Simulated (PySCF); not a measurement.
PySCF was given this input:
```python
from pyscf import gto, scf, dft

mol = gto.M(
    atom='''
C    -0.652257   -0.040606    0.002958
C     0.652257    0.040606   -0.002958
H    -1.330139    0.738756    0.372842
H    -1.231558   -0.898233   -0.361223
H     1.336772   -0.811258    0.094558
H     1.224925    0.970735   -0.106177
''',
    basis='def2-sv(p)',
    charge=1,
    spin=1,
    verbose=4,
    symmetry=True,
)

mf = dft.UKS(mol)
mf.xc = 'camb3lyp'
mf.kernel()
mf.analyze()
```

Question: What does this run give for the total energy, nuclear repulsion energy, number of basis functions?

Answer: 
| Item | Result |
|---|---|
| total energy | -78.078623 Ha |
| nuclear repulsion energy | 33.4354 Eh |
| number of basis functions | 36 |

These values belong to the state on which the SCF converged, which isn't shown to be the lowest.
